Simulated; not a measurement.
Isomers of C$_{2}$H$_{6}$SSi, relaxed with PBE0-D4/def2-TZVP; electronic energies, one conformer each and not always the lowest. Functionals use def2-TZVPP; CBS adds triple-zeta CCSD(T) − MP2 to the MP2 limit of def2-TZVPP and def2-QZVPP.

(1) Order them by energy at frozen-core CCSD(T)/CBS, lowest first. (Estimate.)
A. `CC1[SiH2]S1`
B. `C=CS[SiH3]`
C. `C=C([SiH3])S`
D. `C[Si]SC`
E. `C1CS[SiH2]1`
F. `[SiH3]CC=S`

(2) How do B3LYP, PBE-D4, MP2/CBS(def2), r2SCAN-D4 place them (kcal/mol, against `C1CS[SiH2]1`)? (Best estimate.)

Answers

(1) E (0.0 kcal/mol), A (7.3 kcal/mol), D (9.3 kcal/mol), B (13.9 kcal/mol), F (24.0 kcal/mol), C (26.4 kcal/mol).

(2) Computed: 
```json
{"isomer": "`[SiH3]CC=S`", "B3LYP": "20.1", "PBE-D4": "24.0", "MP2/CBS(def2)": "26.0", "r2SCAN-D4": "23.9"}
{"isomer": "`CC1[SiH2]S1`", "B3LYP": "6.6", "PBE-D4": "6.2", "MP2/CBS(def2)": "6.7", "r2SCAN-D4": "5.9"}
{"isomer": "`C[Si]SC`", "B3LYP": "5.4", "PBE-D4": "6.5", "MP2/CBS(def2)": "12.1", "r2SCAN-D4": "9.3"}
{"isomer": "`C=C([SiH3])S`", "B3LYP": "22.8", "PBE-D4": "26.7", "MP2/CBS(def2)": "28.9", "r2SCAN-D4": "26.5"}
{"isomer": "`C=CS[SiH3]`", "B3LYP": "10.0", "PBE-D4": "14.1", "MP2/CBS(def2)": "16.1", "r2SCAN-D4": "13.7"}
```

B3LYP here is the variant with VWN-RPA as its local correlation; programs differ in this.

Wall times of runs on species here (10 atoms): PBE-D4/def2-TZVPP single point (6 runs), 2.8 to 4 s each; PBE0-D4/def2-TZVP vibrational analysis (5 runs), 2.9 to 3.6 min each. They ran on 2 threads of various AMD EPYC and Arm Neoverse processors (where recorded). Some hosts were shared, so the times are rough. The program was a development build.
